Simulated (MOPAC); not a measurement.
Protons, H atoms and electrons added to or taken from C=N. All species are isolated molecules in the gas phase. Strings in code marks are SMILES.

Quantity: vertical ionisation energy (energy after one electron is removed minus that of the parent at the parent's geometry), in eV.

Species formed or compared: `C=[NH2+]` (charge +1, multiplicity 1), with this geometry (Å):

```xyz
6

C      0.6277     0.0766    -0.0290
N     -0.6296    -0.0768     0.0291
H      1.2173     0.0384     0.8824
H      1.1056     0.2449    -0.9898
H     -1.2118    -0.0469    -0.8048
H     -1.1093    -0.2363     0.9121
```

Problem. What vertical ionisation energy (energy after one electron is removed minus that of the parent at the parent's geometry) does minus the HOMO energy of AM1 // PBE0-D3(BJ)/def2-TZVP (MOPAC) give?

Solution. 20.01 eV.
